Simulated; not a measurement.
Gas-phase reaction in SMILES: C[Si](O)(O)O → [CH2][Si](O)(O)O + H atom (the C-H bond at the site shown breaks; other sites are not compared here)
Structures are relaxed separately at B3LYP-D3(BJ)/def2-TZVP, one conformer each, not searched for the lowest. Frequencies are from the program.

Wanted: bond dissociation energy (0 K, with B3LYP-D3(BJ) harmonic zero-point energies), in kcal/mol. Correlated levels leave the core frozen unless marked. Open shells are spin-unrestricted. Spin-orbit coupling is left out. Non-relativistic. CBS marks a two-point X^-3 extrapolation of the correlation energy; Hartree-Fock from the larger set. The bracket is a focal-point correction in the basis named.

RI-MP2/CBS(cc-pV(T+d)Z,cc-pV(Q+d)Z)+[CCSD(T)-MP2]/cc-pV(T+d)Z gives 101.0 kcal/mol.

Problem. Another calculation gave 110.2 kcal/mol. Which level was it?
(A) revPBE/def2-TZVPD
(B) CAM-B3LYP/def2-TZVPD
(C) SVWN5/def2-TZVPD

Solution. C, SVWN5/def2-TZVPD. The others give 98.7 (CAM-B3LYP), 94.8 (revPBE) kcal/mol.
